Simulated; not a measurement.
Reactions of `O=C[SiH2][SiH2]F`.

Isolated molecules relaxed with PBE0-D4/def2-TZVP; ΔE leaves out vibrations. CCSD(T)/CBS adds triple-zeta CCSD(T) − MP2 to the extrapolated MP2 energy (def2 sets, frozen cores). This one scheme is used for every species. Functionals use def2-TZVPP. B3LYP here is the variant with VWN-RPA as its local correlation; programs differ in this. One conformer a species, not always the lowest.

```
                                                       reaction  B3LYP-D4 (kcal/mol)  HF/CBS(def2) (kcal/mol)  r2SCAN-D4 (kcal/mol)  PBE0-D4 (kcal/mol)
  `O=C[SiH2][SiH2]F` + `[AlH3]` → `O=C[SiH2][SiH2][AlH2]` + H–F                 24.9                     33.4                  22.2                19.1
            `O=C[SiH2][SiH2]F` + H₂O → `O[SiH2][SiH2]F` + `C=O`                -22.5                    -28.3                 -21.9               -20.6
              `O=C[SiH2][SiH2]F` + H₂ → `F[SiH2][SiH3]` + `C=O`                 -8.7                    -15.5                  -8.1                -9.0
                   `O=C[SiH2][SiH2]F` → `O=C[SiH2]F` + `[SiH2]`                 54.5                     48.8                  60.7                59.8
              `O=C[SiH2][SiH2]F` + H₂ → `O=C[SiH2][SiH3]` + H–F                 24.2                     25.0                  24.1                21.2
            `O=C[SiH2][SiH2]F` + H–F → `O=C[SiH2]F` + `F[SiH3]`                -31.8                    -40.3                 -31.2               -27.4
           `O=C[SiH2][SiH2]F` + HCl → `F[SiH2][SiH2]Cl` + `C=O`                -25.3                    -29.5                 -25.4               -25.2
            `O=C[SiH2][SiH2]F` + H₂S → `F[SiH2][SiH2]S` + `C=O`                -16.9                    -18.2                 -17.6               -17.9
        `O=C[SiH2][SiH2]F` + CH₃NH₂ → `CN[SiH2]C=O` + `F[SiH3]`                -13.9                    -17.8                 -12.8               -11.0
`O=C[SiH2][SiH2]F` + `[SiH3]S` → `O=CS[SiH3]` + `F[SiH2][SiH3]`                 -8.4                     -4.5                 -10.5                -8.9
```

Question: Give the CCSD(T)/CBS values in the same order. (Estimate.)

Answer: Computed: 23.5, -21.9, -9.0, 55.0, 23.4, -31.4, -25.7, -17.4, -14.2, -7.0 kcal/mol.

Largest T1 diagnostic: 0.017, for `O=CS[SiH3]`.

Wall-clock times of runs on species here (2 to 12 atoms): PBE0-D4/def2-TZVPP single point (21 runs), 0.05 to 4.7 s each on 2 to 4 threads; B3LYP-D4/def2-TZVPP single point (21 runs), 0.1 to 7 s each on 2 to 4 threads; r2SCAN-D4/def2-TZVPP single point (21 runs), 0.2 to 7.5 s each on 2 to 4 threads; PBE0-D4/def2-TZVP vibrational analysis (16 runs), 0.15 s to 2.8 min each on 2 threads; PBE0-D4/def2-TZVP relaxation (21 runs), 0.15 s to 2.9 min each on 2 to 4 threads; CCSD(T)/def2-TZVPP single point (21 runs), 0.1 s to 3.5 min each on 2 to 4 threads, plus one NVIDIA H100 GPU for 2 of the runs. They ran on various AMD EPYC and Arm Neoverse processors (where recorded). Some hosts and some GPUs were shared with other jobs. The program was a development build.
